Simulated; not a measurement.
Correlation energies from several functionals, in hartree. Species: Nb31+ [Ne]; Tc [Kr] 4d5 5s2; Bi [Hg] 6p3. Calculated with a radial shooting solver on a logarithmic mesh with Libxc functionals: non-relativistic Kohn-Sham, PBE, spin-polarised, spherical densities, point nucleus. Every spin shell is full or empty, so the densities are truly spherical. Functionals are evaluated on that one density, not self-consistently.

functional     Nb31+       Tc       Bi
PW92         -1.2397  -3.9374  -8.6277
VWN5         -1.2441  -3.9554  -8.6630
Wigner      -0.55615  -2.1822  -4.4164
Chachiyo     -1.2313  -3.8782  -8.5332
PBEsol      -0.52731  -2.4443  -5.6973
P86         -0.70590  -2.4447  -5.7220
OP (B88)    -0.50726  -2.0034  -4.3855
TPSS        -0.44416  -2.1482  -5.0872
revTPSS     -0.45001  -2.1790  -5.1309
B95         -0.67510  -2.5959  -6.3091

Timing: 3 timed runs behind this took 0.07 to 0.28 s of wall time each, on one thread (processor not recorded).
